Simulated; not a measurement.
Reactions of CH$_{5}$In, SMILES `[CH3][InH2]`.

Isolated molecules relaxed with PBE0-D4/def2-TZVP; ΔE leaves out vibrations. CCSD(T)/CBS adds triple-zeta CCSD(T) − MP2 to the extrapolated MP2 energy (def2 sets, frozen cores). This one scheme is used for every species, atoms too. Functionals use def2-TZVPP. B3LYP here is the variant with VWN-RPA as its local correlation; programs differ in this. No spin–orbit coupling; open shells (•) take unrestricted orbitals. Spin–orbit coupling would lower the free atoms: a little for C; strongly for In. Elements past krypton have def2 core potentials. For In, Se outer-core shells are correlated without core-valence functions, so the limit isn't a true one: a few kJ/mol of doubt a bond, and 10 to 20 or more in all where bonds break to atoms. Scalar relativity is left out up to krypton. One conformer a species, not always the lowest.

| reaction | CCSD(T)/CBS(def2) (kJ/mol) |
| --- | --- |
| `[CH3][InH2]` + H₂Se → `[SeH][InH2]` + CH₄ | -152 |
| `[CH3][InH2]` → `[CH2]` (triplet) + `[InH3]` | 463 |
| `[CH3][InH2]` + `C[SiH](O)[SiH3]` → `CO[SiH](C)[SiH3]` + `[InH3]` | ? |
| `[CH3][InH2]` → C• + 5 H• + In• | 1994 |
| `[CH3][InH2]` + HCl → `[Cl][InH2]` + CH₄ | -159 |
| `[CH3][InH2]` + tert-butylamine → `CC(C)(C)[NH][InH2]` + CH₄ | ? |
| `[CH3][InH2]` + `N=C[SeH]` → `C/N=C/[SeH]` + `[InH3]` | 44 |
| `[CH3][InH2]` + disilane → `[SiH3][SiH2][InH2]` + CH₄ | ? |
| `[CH3][InH2]` + `C1=NC1` → `[InH2][C]1=NC1` + CH₄ | -41 |
| `[CH3][InH2]` → `[CH3]`• + `[InH2]`• | 293 |

Task: Fill in the missing values. (Best estimate.)

Result: Computed: `[CH3][InH2]` + `C[SiH](O)[SiH3]` → `CO[SiH](C)[SiH3]` + `[InH3]`: +81.7 kJ/mol; `[CH3][InH2]` + tert-butylamine → `CC(C)(C)[NH][InH2]` + CH₄: -56.2 kJ/mol; `[CH3][InH2]` + disilane → `[SiH3][SiH2][InH2]` + CH₄: -65.0 kJ/mol.

Largest T1 diagnostic: 0.018, for `[InH2]`•.

Wall times of runs on species here (2 to 18 atoms): PBE0-D4/def2-TZVPP single point (20 runs), 0.2 to 6.5 s each on 2 to 4 threads, plus one NVIDIA H100 GPU for 2 of the runs; PBE0-D4/def2-TZVP vibrational analysis (17 runs), 1.5 s to 5.1 min each on 2 to 4 threads. They ran on various AMD EPYC and Arm Neoverse processors (where recorded). Some hosts and some GPUs were shared with other jobs. The program was a development build.
